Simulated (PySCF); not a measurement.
1,1,1,3,3,3-hexafluoropropan-2-yl 2-fluoroprop-2-enoate (C6H3F7O2), SMILES FC(F)(C(C(F)(F)F)OC(=O)C(=C)F)F. Heavy atoms are numbered as in [CH2:1]=[C:2]([F:3])[C:4](=[O:5])[O:6][CH:7]([C:8]([F:9])([F:10])[F:11])[C:12]([F:13])([F:14])[F:15]. Hydrogens are named by the atom that carries them.

Geometry: PBE-D3(BJ)/def2-SVP. One conformer was computed; it need not be the lowest.

Level of theory: M06-2X/def2-SVP (PySCF).

Atomic charges (e), one atom of each kind:

```
atom        IAO  Löwdin  meta-Löwdin
--------  -----  ------  -----------
C1 (CH2)  -0.29   -0.02        -0.21
C2         0.24    0.04         0.24
F3        -0.25   -0.06        -0.25
C4         0.51    0.12         0.50
O5        -0.43   -0.16        -0.42
O6        -0.34   -0.09        -0.36
C7 (CH)   -0.01    0.00         0.07
C8         0.83    0.20         0.77
F9        -0.27   -0.06        -0.25
H on C1    0.18    0.06         0.14
H on C7    0.19    0.06         0.15
```

### Question
Give the Mayer and Wiberg (Löwdin basis) orders of the bonds. (An estimate is asked for; the answer gives what the named calculation found.)

### Answer

```json
[
 {"bond": "C1–C2", "Mayer": "1.92", "Wiberg": "1.91"},
 {"bond": "C2–F3", "Mayer": "1.07", "Wiberg": "1.27"},
 {"bond": "C2–C4", "Mayer": "0.92", "Wiberg": "1.04"},
 {"bond": "C4–O5", "Mayer": "2.08", "Wiberg": "2.23"},
 {"bond": "C4–O6", "Mayer": "1.07", "Wiberg": "1.27"},
 {"bond": "O6–C7", "Mayer": "0.92", "Wiberg": "1.10"},
 {"bond": "C7–C8", "Mayer": "0.95", "Wiberg": "0.99"},
 {"bond": "C8–F9", "Mayer": "1.13", "Wiberg": "1.32"},
 {"bond": "C8–F10", "Mayer": "1.11", "Wiberg": "1.31"},
 {"bond": "C8–F11", "Mayer": "1.11", "Wiberg": "1.30"},
 {"bond": "C7–C12", "Mayer": "0.95", "Wiberg": "0.99"},
 {"bond": "C12–F13", "Mayer": "1.11", "Wiberg": "1.31"},
 {"bond": "C12–F14", "Mayer": "1.13", "Wiberg": "1.32"},
 {"bond": "C12–F15", "Mayer": "1.11", "Wiberg": "1.30"}
]
```
